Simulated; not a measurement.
Exchange energies: the exact (Fock) value of the Kohn-Sham orbitals and density-functional approximations, as 100 (|E| - |E exact|)/|E exact|, negative where the magnitude is too small. Species: Mg+ [Ne] 3s1; Mg2+ [Ne]; H 1s1. All-electron calculation, non-relativistic Kohn-Sham, exchange-only PBE, spin-polarised, spherical densities, point nucleus. Program: a radial shooting solver on a logarithmic mesh with Libxc functionals. Every spin shell is full or empty, so the densities are truly spherical. Functionals are evaluated on that one density, not self-consistently.

functional,Mg+,Mg2+,H
exact (hartree),-15.8041,-15.6185,-0.305509
LDA,-8.56,-8.66,-13.98
B88,+0.15,+0.08,-0.37
AM05,-7.34,-7.39,-10.75
G96,+0.21,+0.18,0.00
APBE,+0.80,+0.69,+0.04
revTPSS,-0.17,-0.20,+0.25
MS2,+0.34,+0.29,+0.38
Tao-Mo,+0.16,+0.10,+0.39
MVS,-0.07,-0.04,+0.32

Time and hardware: 3 timed runs behind this took 0.1 to 0.18 s of wall time each, on one thread (processor not recorded).
